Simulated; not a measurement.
Rn3+, configuration [Xe] 4f13 5d10 6s2 6p4 (not the ground configuration).

Method: scalar-relativistic Kohn-Sham, PBEsol, spin-polarised, spherical densities, point nucleus; open shells are filled with parallel spins first (spin-orbit coupling, left out, can overturn this in heavy ions); computed with a radial shooting solver on a logarithmic mesh with Libxc functionals.

Energy parts (eV):
total: -640558.06
kinetic: 735186.49
electron-nucleus: -1603798.01
Hartree: 239240.38
exchange-correlation: -11186.91

Orbitals (lengths in bohr, moments of r in powers of bohr; <r^-3> diverges for s and p1/2; r(max) is where P^2 peaks):
1s up: occ. 1; eigenvalue (eV) -98676.41; <r> 0.01503; r(max) 0.009118; <r^2> 0.0003149
1s down: occ. 1; eigenvalue (eV) -98676.35; <r> 0.01503; r(max) 0.009118; <r^2> 0.0003149
2s up: occ. 1; eigenvalue (eV) -18016.63; <r> 0.06323; r(max) 0.05340; <r^2> 0.004749
2s down: occ. 1; eigenvalue (eV) -18016.55; <r> 0.06323; r(max) 0.05340; <r^2> 0.004749
2p up: occ. 3; eigenvalue (eV) -15280.94; <r> 0.05801; <r^-3> 35850; r(max) 0.04491; <r^2> 0.004121
2p down: occ. 3; eigenvalue (eV) -15280.85; <r> 0.05801; <r^-3> 35850; r(max) 0.04491; <r^2> 0.004120
3s up: occ. 1; eigenvalue (eV) -4465.065; <r> 0.1632; r(max) 0.1508; <r^2> 0.03047
3s down: occ. 1; eigenvalue (eV) -4464.041; <r> 0.1631; r(max) 0.1507; <r^2> 0.03046
3p up: occ. 3; eigenvalue (eV) -3691.930; <r> 0.1660; <r^-3> 8469; r(max) 0.1520; <r^2> 0.03198
3p down: occ. 3; eigenvalue (eV) -3690.866; <r> 0.1660; <r^-3> 8472; r(max) 0.1520; <r^2> 0.03197
3d up: occ. 5; eigenvalue (eV) -2952.500; <r> 0.1506; <r^-3> 994.3; r(max) 0.1239; <r^2> 0.02653
3d down: occ. 5; eigenvalue (eV) -2951.665; <r> 0.1506; <r^-3> 994.7; r(max) 0.1239; <r^2> 0.02652
4s up: occ. 1; eigenvalue (eV) -1106.471; <r> 0.3557; r(max) 0.3370; <r^2> 0.1427
4s down: occ. 1; eigenvalue (eV) -1104.890; <r> 0.3558; r(max) 0.3370; <r^2> 0.1428
4p up: occ. 3; eigenvalue (eV) -852.4548; <r> 0.3804; <r^-3> 2162; r(max) 0.3571; <r^2> 0.1643
4p down: occ. 3; eigenvalue (eV) -850.9519; <r> 0.3805; <r^-3> 2160; r(max) 0.3571; <r^2> 0.1643
4d up: occ. 5; eigenvalue (eV) -574.3991; <r> 0.3965; <r^-3> 228.5; r(max) 0.3612; <r^2> 0.1810
4d down: occ. 5; eigenvalue (eV) -572.9299; <r> 0.3966; <r^-3> 228.2; r(max) 0.3612; <r^2> 0.1811
4f up: occ. 7; eigenvalue (eV) -272.1702; <r> 0.4014; <r^-3> 49.16; r(max) 0.3184; <r^2> 0.1901
4f down: occ. 6; eigenvalue (eV) -270.6060; <r> 0.4018; <r^-3> 49.09; r(max) 0.3185; <r^2> 0.1905
5s up: occ. 1; eigenvalue (eV) -245.4013; <r> 0.7587; r(max) 0.7129; <r^2> 0.6435
5s down: occ. 1; eigenvalue (eV) -244.7819; <r> 0.7593; r(max) 0.7135; <r^2> 0.6445
5p up: occ. 3; eigenvalue (eV) -169.5664; <r> 0.8553; <r^-3> 468.7; r(max) 0.7908; <r^2> 0.8218
5p down: occ. 3; eigenvalue (eV) -169.0779; <r> 0.8556; <r^-3> 467.4; r(max) 0.7916; <r^2> 0.8221
5d up: occ. 5; eigenvalue (eV) -85.3611; <r> 1.038; <r^-3> 37.68; r(max) 0.9140; <r^2> 1.228
5d down: occ. 5; eigenvalue (eV) -84.8503; <r> 1.035; <r^-3> 37.79; r(max) 0.9146; <r^2> 1.220
6s up: occ. 1; eigenvalue (eV) -54.7515; <r> 1.726; r(max) 1.580; <r^2> 3.320
6s down: occ. 1; eigenvalue (eV) -53.2685; <r> 1.719; r(max) 1.571; <r^2> 3.296
6p up: occ. 3; eigenvalue (eV) -37.4086; <r> 2.080; <r^-3> 72.39; r(max) 1.883; <r^2> 4.827
6p down: occ. 1; eigenvalue (eV) -35.7468; <r> 2.087; <r^-3> 72.73; r(max) 1.876; <r^2> 4.873

The highest occupied level is 6p down at -35.747 eV. The density falls to 0.001 e/bohr^3 at r = 3.77 bohr.

Time and hardware: the run behind this needed 0.43 s of wall time on one thread (processor not recorded).
